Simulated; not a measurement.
Results of a calculation; reference values are marked as such.
Neutral meitnerium, 109 electrons, occupied as [Rn] 5f14 6d7 7s2 (a chosen configuration; the ground configuration is not known). Code: a radial shooting solver on a logarithmic mesh with Libxc functionals. Model: Dirac Kohn-Sham, LDA (Slater exchange, Perdew-Wang correlation), spin-unpolarised, spherical densities, finite nucleus; open shells fill j = l - 1/2 first; Fermi nuclear charge, rms radius 6.02 fm (estimated from 0.836 A^(1/3) + 0.57 fm).

Spin-orbit splittings of the eigenvalues, e(l+1/2) - e(l-1/2), with zeta = 2 splitting/(2l+1) and mean radii in bohr:

shell  occ.  splitting (eV)  zeta (eV)  <r> j=l-1/2  <r> j=l+1/2
2p        6            9286       6191      0.03321      0.04606
3p        6            2230       1487       0.1039       0.1268
3d       10           394.7      157.9       0.1082       0.1145
4p        6           628.4      418.9       0.2364       0.2788
4d       10           104.5      41.79       0.2705       0.2819
4f       14           30.39      8.682       0.2616       0.2669
5p        6           176.5      117.7       0.4880       0.5731
5d       10           25.36      10.14       0.6108       0.6373
5f       14           4.924      1.407       0.7684       0.7882
6p        6           33.55      22.36        1.081        1.330
6d        7           2.196     0.8786        1.897        2.087
7p        0           1.792      1.195        3.606        5.138

Timing: the calculation behind this took 0.19 s of wall time on one thread (processor not recorded).
